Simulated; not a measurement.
Species: No. Configuration: [Rn] 5f14 6d1 7s1 (not the ground configuration).

Calculated with a radial shooting solver on a logarithmic mesh with Libxc functionals: scalar-relativistic Kohn-Sham, PBEsol, spin-polarised, spherical densities, point nucleus; open shells are filled with parallel spins first (spin-orbit coupling, left out, can overturn this in heavy ions).

Energy parts (eV):
| part | energy |
|---|---|
| total | -995499.85 |
| kinetic | 1238918.22 |
| electron-nucleus | -2584028.26 |
| Hartree | 364956.29 |
| exchange-correlation | -15346.09 |

Orbitals (lengths in bohr, moments of r in powers of bohr; <r^-3> diverges for s and p1/2):
orbital  occ.  eigenvalue (eV)  <r^-3>      <r^2>       <r^4>
1s up       1        -150428.2       -  0.0001915   1.094e-07
1s down     1        -150428.2       -  0.0001915   1.094e-07
2s up       1        -29306.11       -   0.002824  0.00001418
2s down     1        -29306.10       -   0.002824  0.00001418
2p up       3        -23250.32   74820   0.002707  0.00001474
2p down     3        -23250.31   74820   0.002707  0.00001474
3s up       1        -7629.493       -    0.01818   0.0005002
3s down     1        -7629.497       -    0.01818   0.0005002
3p up       3        -5989.596   18920    0.02052   0.0006592
3p down     3        -5989.600   18920    0.02052   0.0006592
3d up       5        -4806.715    1885    0.01727   0.0005180
3d down     5        -4806.716    1885    0.01727   0.0005180
4s up       1        -2052.125       -    0.08217    0.009623
4s down     1        -2052.122       -    0.08217    0.009623
4p up       3        -1519.923    5250    0.09946     0.01433
4p down     3        -1519.919    5250    0.09946     0.01433
4d up       5        -1069.211   486.1     0.1074     0.01753
4d down     5        -1069.206   486.1     0.1074     0.01753
4f up       7        -619.1506   112.7     0.1006     0.01739
4f down     7        -619.1491   112.7     0.1006     0.01739
5s up       1        -474.0058       -     0.3314      0.1531
5s down     1        -474.0109       -     0.3315      0.1531
5p up       3        -302.3606    1381     0.4331      0.2665
5p down     3        -302.3705    1381     0.4331      0.2665
5d up       5        -146.5488   107.8     0.5824      0.5100
5d down     5        -146.5573   107.8     0.5824      0.5098
5f up       7          -5.9401   13.06      1.434       5.418
5f down     7          -5.8547   13.17      1.391       4.811
6s up       1         -64.2174       -      1.624       3.839
6s down     1         -64.1348       -      1.618       3.802
6p up       3         -25.9209   192.7      2.806       12.36
6p down     3         -25.6231   195.8      2.760       11.86
6d up       1          -0.8297   2.291      23.87        1521
7s up       1          -4.8395       -      15.53       387.4
7s down     0          -3.5795       -      15.31       381.0

The highest occupied level is 6d up at -0.830 eV. The configuration is held as typed, so some empty levels lie below it. Spin moment in Bohr magnetons: 2.

Time and hardware: the calculation behind this took 0.61 s (wall time) on one thread (processor not recorded).
